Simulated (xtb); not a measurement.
xtb input (GFN-FF):

```bash
xtb mol.xyz --gfnff --opt tight --chrg 0 --uhf 5
```
mol.xyz:
```
2

W     -0.00000000    -0.00000000    -0.20658329
F      0.00000000     0.00000000     1.69857375
```

End of the output:

```
         :::::::::::::::::::::::::::::::::::::::::::::::::::::
         ::                     SUMMARY                     ::
         :::::::::::::::::::::::::::::::::::::::::::::::::::::
         :: total energy              -0.246279129882 Eh    ::
         :: gradient norm              0.000300662819 Eh/a0 ::
         ::.................................................::
         :: bond energy               -0.198227142435 Eh    ::
         :: angle energy               0.000000000000 Eh    ::
         :: torsion energy             0.000000000000 Eh    ::
         :: repulsion energy           0.002372048572 Eh    ::
         :: electrostat energy        -0.050169537897 Eh    ::
         :: dispersion energy         -0.000254498122 Eh    ::
         :: HB energy                  0.000000000000 Eh    ::
         :: XB energy                  0.000000000000 Eh    ::
         :: bonded atm energy          0.000000000000 Eh    ::
         :: external energy            0.000000000000 Eh    ::
         :: add. restraining           0.000000000000 Eh    ::
         :: total charge              -0.000000000000 e     ::
         :::::::::::::::::::::::::::::::::::::::::::::::::::::

           -------------------------------------------------
          |                Property Printout                |
           -------------------------------------------------

molecular dipole:
                 x           y           z       tot (Debye)
 q only:        0.000       0.000      -1.150       2.924
           -------------------------------------------------
          |                Geometry Summary                 |
           -------------------------------------------------

      molecular mass/u    :      202.8401807
   center of mass at/Å    :        0.0000000       0.0000000      -0.0037981
  moments of inertia/u·Å² :        0.0000000E+00   0.5862941E+02   0.5862941E+02
rotational constants/cm⁻¹ :             Infinity   0.2875286E+00   0.2875286E+00

optimized geometry written to: xtbopt.xyz

           -------------------------------------------------
          | TOTAL ENERGY               -0.246279129882 Eh   |
          | GRADIENT NORM               0.000300662819 Eh/α |
           -------------------------------------------------
########################################################################
[WARNING] Runtime exception occurred
-1- gfnff_setup: Could not read topology file.
########################################################################

------------------------------------------------------------------------
------------------------------------------------------------------------
 total:
 SCF:
 ANC optimizer:
```
